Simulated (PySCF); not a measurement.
In(H)3(SH2) (H₅InS), SMILES S.[InH3] (of its parts, which are bonded in the computed structure), neutral, multiplicity 1.

The structure is a stationary point at B3LYP-D3(BJ)/def2-TZVP. The def2 effective core potentials stand for the cores of In; spin–orbit coupling is left out.

These are B3LYP-D3(BJ)/def2-TZVP run with PySCF values and carry that method's errors.

Frequencies are harmonic and unscaled.

Computed normal modes with their intensities:
```csv
mode,ν (cm⁻¹),IR (km/mol),Raman (Å⁴/amu),depolarisation,moving atoms (share of kinetic energy)
1,69,8.0,0.4,0.75,H 98 %
2,132,10.1,0.2,0.03,"S 74 %, In 23 %"
3,236,8.3,5.9,0.75,H 99 %
4,256,12.1,7.5,0.74,H 99 %
5,411,12.7,12.4,0.74,H 94 %
6,447,0.0,15.0,0.75,H 97 %
7,597,156.6,17.4,0.74,H 99 %
8,598,157.2,16.5,0.75,H 99 %
9,613,303.5,3.0,0.21,H 98 %
10,1210,0.2,10.2,0.74,H 97 %
11,1759,316.1,111.8,0.54,H 99 %
12,1769,325.3,100.1,0.75,H 99 %
13,1780,33.2,372.2,0.04,H 100 %
14,2679,4.9,111.2,0.07,H 97 %
15,2691,3.6,63.9,0.75,H 97 %
```
